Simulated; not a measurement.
Ra2+, 86 electrons, occupied as [Rn].

Method: Dirac Kohn-Sham, BLYP, spin-unpolarised, spherical densities, finite nucleus; Fermi nuclear charge, rms radius 5.7211 fm; computed with a radial shooting solver on a logarithmic mesh with Libxc functionals.

Energy parts (eV):
total: -681355.70
kinetic: 815301.59
electron-nucleus: -1740692.35
Hartree: 256074.69
exchange-correlation: -12039.62

Orbitals (lengths in bohr, moments of r in powers of bohr; r(90%) holds 90 % of the orbital's charge):
1s1/2: occ. 2; eigenvalue (eV) -103921.2; <r^4> 2.477e-07; r(90%) 0.0269; small-component weight 1.15e-01
2s1/2: occ. 2; eigenvalue (eV) -19090.55; <r^4> 0.00003436; r(90%) 0.0953; small-component weight 2.68e-02
2p1/2: occ. 2; eigenvalue (eV) -18396.55; <r^4> 0.00001987; r(90%) 0.0829; small-component weight 2.70e-02
2p3/2: occ. 4; eigenvalue (eV) -15320.80; <r^4> 0.00003508; r(90%) 0.0957; small-component weight 2.32e-02
3s1/2: occ. 2; eigenvalue (eV) -4743.519; <r^4> 0.001227; r(90%) 0.232; small-component weight 9.14e-03
3p1/2: occ. 2; eigenvalue (eV) -4425.209; <r^4> 0.001048; r(90%) 0.224; small-component weight 9.10e-03
3p3/2: occ. 4; eigenvalue (eV) -3725.133; <r^4> 0.001588; r(90%) 0.248; small-component weight 8.00e-03
3d3/2: occ. 4; eigenvalue (eV) -3207.268; <r^4> 0.001019; r(90%) 0.223; small-component weight 7.89e-03
3d5/2: occ. 6; eigenvalue (eV) -3062.060; <r^4> 0.001150; r(90%) 0.229; small-component weight 7.60e-03
4s1/2: occ. 2; eigenvalue (eV) -1172.270; <r^4> 0.02563; r(90%) 0.493; small-component weight 3.25e-03
4p1/2: occ. 2; eigenvalue (eV) -1030.307; <r^4> 0.02642; r(90%) 0.498; small-component weight 3.16e-03
4p3/2: occ. 4; eigenvalue (eV) -852.0603; <r^4> 0.03884; r(90%) 0.548; small-component weight 2.73e-03
4d3/2: occ. 4; eigenvalue (eV) -622.1037; <r^4> 0.04219; r(90%) 0.561; small-component weight 2.52e-03
4d5/2: occ. 6; eigenvalue (eV) -588.9911; <r^4> 0.04708; r(90%) 0.577; small-component weight 2.42e-03
4f5/2: occ. 6; eigenvalue (eV) -287.9530; <r^4> 0.05620; r(90%) 0.602; small-component weight 2.07e-03
4f7/2: occ. 8; eigenvalue (eV) -279.7210; <r^4> 0.05938; r(90%) 0.610; small-component weight 2.03e-03
5s1/2: occ. 2; eigenvalue (eV) -253.2151; <r^4> 0.5084; r(90%) 1.04; small-component weight 9.84e-04
5p1/2: occ. 2; eigenvalue (eV) -200.3136; <r^4> 0.6330; r(90%) 1.10; small-component weight 8.94e-04
5p3/2: occ. 4; eigenvalue (eV) -161.1538; <r^4> 0.9489; r(90%) 1.21; small-component weight 7.53e-04
5d3/2: occ. 4; eigenvalue (eV) -84.2101; <r^4> 1.846; r(90%) 1.44; small-component weight 5.67e-04
5d5/2: occ. 6; eigenvalue (eV) -78.6537; <r^4> 2.098; r(90%) 1.48; small-component weight 5.36e-04
6s1/2: occ. 2; eigenvalue (eV) -46.7592; <r^4> 14.14; r(90%) 2.38; small-component weight 2.19e-04
6p1/2: occ. 2; eigenvalue (eV) -32.6730; <r^4> 24.56; r(90%) 2.74; small-component weight 1.68e-04
6p3/2: occ. 4; eigenvalue (eV) -26.8931; <r^4> 39.64; r(90%) 3.10; small-component weight 1.33e-04

The highest occupied level is 6p3/2 at -26.893 eV. Summed over all electrons, <r^2> = 57.97 bohr^2, which gives a Langevin (diamagnetic) susceptibility term of -45.9 x 10^-6 cm^3/mol. The density falls to 0.001 e/bohr^3 at r = 3.95 bohr. For comparison, the ionisation energy in NIST's Atomic Spectra Database is 31 eV (theoretical). In exact Kohn-Sham theory the highest level is minus the ionisation energy, but local and semilocal functionals leave it too shallow, through self-interaction and a potential that decays too fast; potentials with the right tail come closer. The electron density at the nucleus is 4.436e+06 e/bohr^3.

The calculation behind this needed 0.14 s (wall time) on one thread (processor not recorded).
